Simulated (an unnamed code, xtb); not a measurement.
## Relative energy of two isomers of CH3BBrClSi

Structure a is `ClB/C=[SiH]/Br`, a singlet and structure b is `B=C[SiH](Cl)Br`, a singlet. Both are isolated molecules in the gas phase, relaxed with B3LYP/6-31G*; the shapes shown needn't be the lowest conformers.

a (Å):

```xyz
8

C     0.1251    0.1848   -0.1280
B    -1.1159   -0.6364    0.1317
Br    3.5977    0.3740    0.2983
Cl   -2.7205   -0.0873   -0.4141
Si    1.5787   -0.5107    0.4744
H    -1.0975   -1.6832    0.7072
H     0.1095    1.1373   -0.6516
H     1.6406   -1.7985    1.1884
```

b (Å):

```yaml
atoms:
  - { symbol: C, position_ang: [-0.3068, -0.4131, 1.1102] }
  - { symbol: B, position_ang: [-1.3927, 0.2211, 1.6891] }
  - { symbol: Br, position_ang: [-2.6702, -0.3180, -1.1982] }
  - { symbol: Cl, position_ang: [0.7862, -0.1441, -1.9375] }
  - { symbol: Si, position_ang: [-0.5853, -0.9645, -0.6066] }
  - { symbol: H, position_ang: [-2.3239, 0.7525, 2.1655] }
  - { symbol: H, position_ang: [0.6551, -0.6039, 1.5819] }
  - { symbol: H, position_ang: [-0.5231, -2.4240, -0.8294] }
```

Energies in hartree; the thermal terms are from B3LYP/6-31G* harmonic frequencies (ideal gas, rigid rotor, one conformer each, 298.15 K, 1 atm) and include the zero-point energy:

|  | a | b |
| --- | --- | --- |
| E, CCSD(T)/def2-SVP | −3385.329603 | −3385.324118 |
| E, MP2/def2-SVP | −3385.267038 | −3385.262010 |
| E, MP2/def2-TZVPP | −3386.080950 | −3386.084397 |
| zero-point energy | 0.039950 | 0.038753 |
| H(298 K) − E | 0.047820 | 0.046834 |
| G(298 K) − E | 0.006577 | 0.005542 |

Task: Correct the CCSD(T) difference for the basis set by the MP2 change, then work out ΔE, ΔE₀, ΔH and ΔG for a → b in kJ/mol (1 Eh = 2625.50 kJ/mol) and the equilibrium ratio [b]/[a].

Result: 1. Differences b − a: CCSD(T) +0.005485, MP2 in the small set +0.005028, MP2 in the large set −0.003447 Eh.
2. ΔE = +0.005485 + (−0.003447 − (+0.005028)) = −0.002990 Eh = −7.85 kJ/mol.
3. ΔE₀ = ΔE + ΔZPE = −0.002990 + (−0.001197) Eh = −10.99 kJ/mol.
4. ΔH = ΔE + (−0.000986) Eh = −10.44 kJ/mol.
5. ΔG = ΔE + (−0.001035) Eh = −10.57 kJ/mol, so ΔS = (ΔH − ΔG)/T = +0.4 J/(mol K).
6. kT = 0.9442 mEh, so K = [b]/[a] = exp(−ΔG/kT) = exp(+4.26) ≈ 71.

The sums favour b, but ΔE leans on the basis-set step (CCSD(T) alone has the other sign or is under 1 kcal/mol), so the order isn't settled. An error of 4 kJ/mol in ΔG would change K by a factor of 5. The basis-set step is large, which makes the value less sure. GFN2-xTB, r2SCAN-D4/def2-SVP, B3LYP/6-31G*, MP2/def2-SVP, CCSD(T)/def2-SVP gave ΔE the other sign. Mirror images and further conformers aren't counted.

As drawn, b has 1 C=B, 1 C–Si, 1 Cl–Si in place of 1 B–Cl, 1 C–B, 1 C=Si.

Other levels gave ΔE = +3.4 (GFN2-xTB); −30.6 (HF/STO-3G, GFN2-xTB geometries); +3.4 (r2SCAN-D4/def2-SVP, GFN2-xTB geometries); +11.5 (B3LYP/6-31G*); −14.1 (HF/def2-SVP); +13.2 (MP2/def2-SVP); +14.4 (CCSD(T)/def2-SVP) kJ/mol. The correlated steps freeze 21 core orbitals; the filled d shell of Br is correlated, in a basis made for valence electrons. Programs: unnamed code, xtb 6.7.1.

Wall-clock times with 8 atoms in the input: unnamed code (12 runs), 0.22 s to 1.8 min each. They ran on 2 threads of Arm Neoverse V2. The times give a sense of scale. The hosts were shared with other jobs. The unnamed code was a development build.
